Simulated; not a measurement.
Computed with an electronic-structure code on PBE0-D4/def2-TZVP structures; ΔE is electronic, products minus reactants. CBS: MP2 limit from def2 TZ/QZ plus the TZ coupled-cluster correction, frozen cores. DFT in def2-TZVPP. B3LYP here is the variant with VWN-RPA as its local correlation; programs differ in this. For Ga, Se outer-core shells are correlated without core-valence functions, which leaves a few kJ/mol of doubt a bond. Scalar relativity is left out up to krypton. Each species was taken in one conformer, which may not be the lowest.

`CSC[SeH]` + `[CH3][GaH2]` → `[GaH2][SeH]` + `CCSC`  (formal exchange of groups at the Se–C bond)

`CSC[SeH]`:

Z-matrix (Å, degrees):
```
C
S 1 1.793
H 1 1.091 2 111.3
H 1 1.090 2 106.9 3 119.0
H 1 1.091 2 110.2 3 -122.4
C 2 1.786 1 100.4 3 65.5
Se 6 1.964 2 117.0 1 64.6
H 6 1.089 2 106.7 1 -173.5
H 6 1.092 2 111.2 1 -55.5
H 7 1.468 6 94.3 2 58.5
```

`[CH3][GaH2]`:

Z-matrix (Å, degrees):
```
C
Ga 1 1.966
H 1 1.092 2 111.3
H 1 1.096 2 108.8 3 117.6
H 1 1.090 2 112.4 3 -123.0
H 2 1.574 1 121.1 3 142.3
H 2 1.575 1 120.1 3 -38.7
```

`[GaH2][SeH]`:

Z-matrix (Å, degrees):
```
Ga
Se 1 2.322
H 1 1.560 2 118.4
H 1 1.560 2 115.1 3 -180.0
H 2 1.468 1 93.6 3 -0.0
```

`CCSC`:

Cartesian coordinates in Å:
```
C 1.407 -0.433 0.420
C 0.626 0.860 0.290
S -1.112 0.746 0.763
C -1.750 -0.284 -0.563
H 1.016 -1.206 -0.244
H 2.457 -0.275 0.158
H 1.360 -0.813 1.443
H 0.684 1.257 -0.728
H 1.037 1.625 0.953
H -1.562 0.171 -1.538
H -1.332 -1.291 -0.538
H -2.828 -0.356 -0.416
```

```csv
level,ΔE (kcal/mol),difference from CCSD(T)/CBS
ωB97X-V,-31.4,-0.4
ωB97M-V,-31.1,-0.1
B2PLYP,-31.5,-0.5
PBE,-30.8,0.2
r2SCAN,-32.0,-1.0
B3LYP,-31.8,-0.8
HF/def2-TZVPP,-35.6,-4.6
MP2/def2-TZVPP,-30.4,0.6
CCSD(T)/def2-TZVPP,-31.0,0.0
MP2/CBS(def2),-30.4,0.6
CCSD(T)/CBS,-31.0,0
```

Largest T1 diagnostic among the species: 0.012.

The D4 term adds +0.7 kcal/mol with B3LYP and +0.3 kcal/mol with PBE0; it sums over pairs of atoms, weighted by their polarisabilities, and B3LYP, whose exchange is more repulsive, gets the larger term. From PBE to PBE0 (25 % exact exchange), in def2-TZVPP and without D4, ΔE moves by −1.4 kcal/mol.

CCSD(T)/CBS has its own doubt, a few kJ/mol and more with outer-core shells, so smaller differences from it don't rank the levels.

Wall-clock times of runs on species here (5 to 12 atoms): PBE0-D4/def2-TZVPP single point (4 runs), 1.6 to 6 s each; wB97X-V/def2-TZVPP single point (4 runs), 5 to 7.5 s each; B97M-V/def2-TZVPP single point (3 runs), 4.7 to 6.5 s each; PBE0-D4/def2-TZVP relaxation (4 runs), 9.5 to 30 s each; CCSD(T)/def2-TZVPP single point (4 runs), 17 s to 2.6 min each; PBE0-D4/def2-TZVP vibrational analysis (3 runs), 51 s to 2.1 min each. They ran on 2 to 4 threads of Arm Neoverse V1 or Intel Xeon Platinum 8175M (where recorded). Some hosts were shared, and the program was a development build.
